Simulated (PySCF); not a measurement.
All values below come from PBE-D3(BJ)/def2-TZVP // r2SCAN-D4/def2-SVP (PySCF 2.14.0). Gas-phase values, no solvent. One relaxed conformer stands for a flexible species; it need not be the lowest. 

Reference species: [Hf(N(CH3)2)4] (neutral, multiplicity 1).

```yaml
coordination_number: 8
charge on the central atom (Mulliken): 0.71 e
HOMO: -4.53 eV
LUMO: -0.54 eV
```

After one change: the coordination number falls by 2; the charge on the central atom (Mulliken) falls by 0.07 e; the HOMO falls by 1.30 eV; the LUMO falls by 1.81 eV.

### Question
Which change was made? The new species is one of these.
A. [Hf(H)4]
B. [Hf(N(CH3)2)2(H)2]
C. [Hf(N(CH3)2)(H)3]

### Answer
C, [Hf(N(CH3)2)(H)3]
